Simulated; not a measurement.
One change: `CC[O][AlH][I]` becomes `CCOC#N`.

PBE0-D4/def2-TZVP geometries, multiplicity 1. Each molecule was computed in one conformer, which needn't be the lowest.

Elements past krypton have def2 core potentials.  Spin–orbit coupling is left out; it splits and shifts lone-pair levels of the heavy atoms by tenths of an eV.

```json
{"property": "HOMO–LUMO gap (PBE0/def2-TZVPP) / eV", "`CC[O][AlH][I]`": "6.75"}
{"property": "LUMO energy (ωB97M-V/def2-TZVPP) / eV", "`CC[O][AlH][I]`": "0.59"}
{"property": "HOMO–LUMO gap (B3LYP/def2-TZVPP) / eV", "`CC[O][AlH][I]`": "6.30"}
{"property": "HOMO–LUMO gap (PBE/def2-TZVPP) / eV", "`CC[O][AlH][I]`": "4.86"}
{"property": "HOMO–LUMO gap (ωB97M-V/def2-TZVPP) / eV", "`CC[O][AlH][I]`": "10.50"}
{"property": "HOMO energy (ωB97M-V/def2-TZVPP) / eV", "`CC[O][AlH][I]`": "-9.91"}
```

Task: What does the change do to each property? (Estimate.)

Result: The calculation gave: 
```csv
property,`CCOC#N`,shift
HOMO–LUMO gap (PBE0/def2-TZVPP) / eV,9.13,2.38
LUMO energy (ωB97M-V/def2-TZVPP) / eV,2.25,1.66
HOMO–LUMO gap (B3LYP/def2-TZVPP) / eV,8.53,2.23
HOMO–LUMO gap (PBE/def2-TZVPP) / eV,6.76,1.90
HOMO–LUMO gap (ωB97M-V/def2-TZVPP) / eV,12.98,2.48
HOMO energy (ωB97M-V/def2-TZVPP) / eV,-10.74,-0.83
```

With PBE0 the HOMO falls by 0.64 eV and the LUMO rises by 1.75 eV, so the gap widens by about 2.39 eV. PBE moves the HOMO by -0.34 eV and ωB97M-V by -0.83 eV.

B3LYP here is the variant with VWN-RPA as its local correlation; programs differ in this.

Positive LUMOs are unbound, so they and the gaps depend on the basis.

Wall times of runs on species here (10 to 11 atoms): PBE0-D4/def2-TZVPP single point (2 runs), 1.3 to 4.5 s each on 2 to 4 threads; B97M-V/def2-TZVPP single point, 3.4 s on 2 threads; wB97M-V/def2-TZVPP single point (2 runs), 4.5 to 16 s each on 2 to 4 threads; PBE0-D4/def2-TZVP relaxation (2 runs), 11 to 98 s each on 2 to 4 threads; PBE0-D4/def2-TZVP vibrational analysis, 64 s on 2 threads. They ran on AMD EPYC 9R45 or Arm Neoverse V1. The hosts were shared, and the program was a development build.
